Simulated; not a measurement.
Values are calculated unless marked as measured or tabulated.
Q: These are the eigenvalues of the occupied orbitals of an atom or ion with whole-number occupations (eV). Code: a radial shooting solver on a logarithmic mesh with Libxc functionals. Model: scalar-relativistic Kohn-Sham, exchange-only LDA, spin-unpolarised, spherical densities, finite nucleus; Fermi nuclear charge, rms radius of each element as measured or else 0.836 A^(1/3) + 0.57 fm.

1s: -148262.4
2s: -33140.20
2p: -27758.76
3p: -10787.33
3d: -9747.289
4d: -5227.924

Which element is it, and in what charge state? The configuration may be excited.

A: Z = 100, fermium, charge +74: Fm74+ in [Ne] 3p6 3d8 4d2. The list shows which subshells hold electrons but not how many an open one holds; the 1s level, -5448.5 hartree, gives Z - s = 104.4 by -(Z - s)^2/2, which with screening and relativity narrows Z to a few neighbours, and the depths of the outer levels then fix element, charge and occupations together.

Run time: the run behind this took 0.07 s on one thread (processor not recorded).
